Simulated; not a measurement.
Consider the substitution at a C–Si bond: `ClC[SiH2][SbH2]` + HCl → `ClCCl` + `[SiH3][SbH2]`.

Isolated molecules relaxed with PBE0-D4/def2-TZVP; ΔE leaves out vibrations. CCSD(T)/CBS adds triple-zeta CCSD(T) − MP2 to the extrapolated MP2 energy (def2 sets, frozen cores). This one scheme is used for every species. Functionals use def2-TZVPP. B3LYP here is the variant with VWN-RPA as its local correlation; programs differ in this. Elements past krypton have def2 core potentials. For Sb outer-core shells are correlated without core-valence functions, which leaves a few kJ/mol of doubt a bond. One conformer a species, not always the lowest.

```tsv
level	ΔE (kJ/mol)
r2SCAN	59.1
PBE0	56.9
B3LYP	52.0
HF/def2-TZVPP	53.4
```

**Question.** What does CCSD(T)/CBS give? (Estimate.)

**Answer.** The calculation gave: +66.6 kJ/mol. The listed levels differ from it by -7.5, -9.7, -14.6, -13.2 kJ/mol.

Largest T1 diagnostic among the species: 0.014.

From PBE to PBE0 (25 % exact exchange), in def2-TZVPP and without D4, ΔE moves by +4.2 kJ/mol. In def2-TZVPP, CCSD(T) changes the Hartree–Fock value by +12.3 kJ/mol (the triples alone add +0.4 kJ/mol) and MP2 changes it by +15.3 kJ/mol. The D4 term adds +8.9 kJ/mol with B3LYP and +5.3 kJ/mol with PBE0; it sums over pairs of atoms, weighted by their polarisabilities, and B3LYP, whose exchange is more repulsive, gets the larger term.

CCSD(T)/CBS has its own doubt, a few kJ/mol and more with outer-core shells, so smaller differences from it don't rank the levels.

Wall-clock times of runs on species here (2 to 10 atoms): PBE0-D4/def2-TZVPP single point (4 runs), 0.2 to 4.1 s each; PBE0-D4/def2-TZVP vibrational analysis (3 runs), 1.5 to 92 s each; PBE0-D4/def2-TZVP relaxation (4 runs), 0.65 to 30 s each; CCSD(T)/def2-TZVPP single point (4 runs), 0.25 s to 3.9 min each. They ran on 2 to 4 threads of Arm Neoverse N1 or Arm Neoverse V1 (where recorded). Some hosts were shared, so the times are rough. The program was a development build.
